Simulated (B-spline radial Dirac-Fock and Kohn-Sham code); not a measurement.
**Pa³⁺ 4d5/2: cross section and angular parameters**

System: the Pa³⁺ ion, configuration [Rn] 5f2; threshold 726.5 eV (orbital energy of the model). Level of theory: Dirac-Hartree-Slater photoionisation with a Latter tail; cross sections with all multipoles, angular parameters from the dipole term and its interference with E2; a B-spline atomic structure program.

Input of the calculation (task.json; shells as n, l, electrons):

```json
{"items": [{
  "Z": 91,
  "q": 3,
  "cfg": [[1, 0, 2], [2, 0, 2], [2, 1, 6], [3, 0, 2], [3, 1, 6], [3, 2, 10], [4, 0, 2], [4, 1, 6], [4, 2, 10], [4, 3, 14], [5, 0, 2], [5, 1, 6], [5, 2, 10], [5, 3, 2], [6, 0, 2], [6, 1, 6]],
  "A": 231,
  "rrms": 5.6995,
  "do": "xps",
  "hv": [59.6, 67.1, 95.5, 102.0, 150, 174.0, 191.0, 200, 232.0, 293.0, 392.0, 647.0, 663.0, 703.0, 836.0, 927.0, 1000, 1190.0, 1253.6, 2000, 2400.0, 2600.0, 2960.0, 2984.4, 3860.0, 5414.7, 7100.0, 9251.7, 10300.0, 12600.0]
}]}
```

Launch: `python xray2_run.py task.json out`

For linearly polarised light dσ/dΩ = σ/(4π) [1 + β P₂(cos θ) + (δ + γ cos²θ) sin θ cos φ], with θ from the polarisation vector and φ the angle between the beam and the projection of the electron momentum on the plane normal to the polarisation.

| hν (eV) | σ (kb) | β | γ | δ |
| --- | --- | --- | --- | --- |
| 836 | 368 | -0.248 | -0.119 | 0.128 |
| 927 | 355 | 0.053 | -0.009 | 0.180 |
| 1000 | 343 | 0.265 | 0.110 | 0.156 |
| 1190 | 297 | 0.640 | 0.227 | 0.084 |
| 1253.6 | 281 | 0.728 | 0.223 | 0.067 |
| 2000 | 143 | 1.191 | -0.018 | 0.008 |
| 2400 | 102 | 1.276 | -0.060 | 0.010 |
| 2600 | 87.0 | 1.302 | -0.060 | 0.013 |
| 2960 | 66.4 | 1.333 | -0.036 | 0.018 |
| 2984.4 | 65.3 | 1.335 | -0.034 | 0.019 |
| 3860 | 36.7 | 1.362 | 0.098 | 0.034 |
| 5414.7 | 15.8 | 1.346 | 0.411 | 0.060 |
| 7100 | ? | ? | ? | ? |
| 9251.7 | 3.54 | 1.233 | 1.103 | 0.124 |
| 10300 | 2.56 | 1.201 | 1.257 | 0.142 |
| 12600 | 1.37 | 1.135 | 1.550 | 0.181 |

Problem. Give the values at 7100 eV.

Solution. σ = 7.58 kb, β = 1.300, γ = 0.739, δ = 0.088.
